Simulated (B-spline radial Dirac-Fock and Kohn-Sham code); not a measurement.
Widths and yields of inner-shell holes in Md³⁺

System: Md³⁺ in the configuration [Rn] 5f12, inside a Watson sphere of charge -3 and radius 2.4 Å (a model of the Madelung potential; inside it an electron's potential energy is raised by 18.0 eV).

Input of the calculation (task.json; shells as n, l, electrons):

```json
{"items": [{
  "Z": 101,
  "q": 3,
  "cfg": [[1, 0, 2], [2, 0, 2], [2, 1, 6], [3, 0, 2], [3, 1, 6], [3, 2, 10], [4, 0, 2], [4, 1, 6], [4, 2, 10], [4, 3, 14], [5, 0, 2], [5, 1, 6], [5, 2, 10], [5, 3, 12], [6, 0, 2], [6, 1, 6]],
  "A": 258,
  "rrms": 5.8921,
  "watson": [-3, 2.4],
  "do": ["binding", "quiet", "decay"],
  "holes": ["K", "L1", "L2", "L3", "M1", "M2", "M3", "M4", "M5", "N1", "N2", "N3", "N4", "N5", "N6", "N7"]
}]}
```

Run with: `python xray_run.py task.json out`

The computed values come from a B-spline atomic structure program: one-electron (LDA, Dirac) transition rates at Dirac-Fock energies.

Partial widths are in eV. Coster-Kronig decay leaves a hole in the same principal shell; its rates are the weakest part of the model, often 1.5 to 2.5 times too large and more for N holes. Holes without an open Auger channel, or with an unreliable SCF state, are not listed.

```csv
hole,radiative,Auger,Coster-Kronig,total,fluorescence yield,lifetime (fs)
1s,132,2.47,0,134,0.982,0.00491
2s,4.00,2.38,11.3,17.7,0.226,0.0373
2p1/2,6.75,3.16,2.64,12.6,0.538,0.0524
2p3/2,5.53,5.11,0,10.6,0.520,0.0619
3s,0.210,1.88,18.1,20.2,0.0104,0.0326
3p1/2,0.217,1.97,14.7,16.9,0.0129,0.0390
3p3/2,0.245,3.00,9.05,12.3,0.0200,0.0536
3d3/2,0.341,4.15,0.484,4.98,0.0686,0.132
3d5/2,0.311,4.49,0,4.80,0.0648,0.137
4s,0.0148,0.629,15.6,16.2,0.000909,0.0406
4p1/2,0.0174,0.674,11.6,12.3,0.00141,0.0535
4p3/2,0.0115,0.786,8.79,9.59,0.00120,0.0687
4d3/2,0.00820,0.932,5.39,6.33,0.00130,0.104
4d5/2,0.00639,1.07,5.87,6.94,?,?
```

Q: What are the fluorescence yield and the lifetime of the 4d5/2 hole?

A: The yield is the radiative width over the total, 0.000921, and the lifetime is ħ/Γ = 0.0948 fs.
